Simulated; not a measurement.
CH$_{9}$BGeSi (`C[SiH2][BH][GeH3]`). Charge 0, multiplicity 1.

```json
{"atom": "C1", "x (Å)": "-0.037", "y (Å)": "1.799", "z (Å)": "-0.776"}
{"atom": "Si2", "x (Å)": "1.210", "y (Å)": "0.400", "z (Å)": "-0.719"}
{"atom": "B3", "x (Å)": "0.532", "y (Å)": "-1.314", "z (Å)": "0.067"}
{"atom": "Ge4", "x (Å)": "-1.148", "y (Å)": "-1.422", "z (Å)": "1.248"}
{"atom": "H5", "x (Å)": "-0.867", "y (Å)": "1.553", "z (Å)": "-1.443"}
{"atom": "H6", "x (Å)": "0.423", "y (Å)": "2.721", "z (Å)": "-1.138"}
{"atom": "H7", "x (Å)": "-0.450", "y (Å)": "1.990", "z (Å)": "0.217"}
{"atom": "H8", "x (Å)": "2.337", "y (Å)": "0.765", "z (Å)": "0.201"}
{"atom": "H9", "x (Å)": "1.808", "y (Å)": "0.195", "z (Å)": "-2.071"}
{"atom": "H10", "x (Å)": "1.129", "y (Å)": "-2.331", "z (Å)": "-0.141"}
{"atom": "H11", "x (Å)": "-2.330", "y (Å)": "-1.688", "z (Å)": "0.287"}
{"atom": "H12", "x (Å)": "-1.469", "y (Å)": "-0.107", "z (Å)": "1.985"}
{"atom": "H13", "x (Å)": "-1.137", "y (Å)": "-2.560", "z (Å)": "2.284"}
```

Question: List the harmonic frequencies (cm⁻¹, unscaled) at PBE0-D4/def2-TZVP. (Best estimate.)

Answer: Computed: 46, 50, 93, 161, 211, 347, 361, 428, 538, 572, 671, 693, 721, 759, 802, 867, 877, 889, 897, 913, 943, 1277, 1452, 1453, 2106, 2135, 2140, 2155, 2192, 2620, 3053, 3136, 3141.

Question: Is this a minimum?

Answer: Yes, all 33 modes are real.

Question: Give the ideal-gas thermochemistry at 298.15 K and 1 bar (rigid rotor, harmonic oscillator; point group C1, symmetry number 1).

Answer: Zero-point energy 231.5 kJ/mol; H(298) − E = 256.7 kJ/mol; entropy 388.8 J/(mol·K), of which translation 169.8, rotation 116.4, vibration 102.5; G(298) − E = 140.8 kJ/mol. Modes under 100 cm⁻¹ are hindered rotations or soft bends, so the harmonic entropy is rough.

Question: Rotational constants (cm⁻¹)?

Answer: 0.2362, 0.04322, 0.03789.

Wall-clock times of runs on this molecule (13 atoms): PBE0-D4/def2-TZVP relaxation, 35 s; PBE0-D4/def2-TZVP vibrational analysis, 1.8 min. They ran on 4 threads of Intel Xeon 6975P-C. The hosts were shared, so the times are rough. The program was a development build.
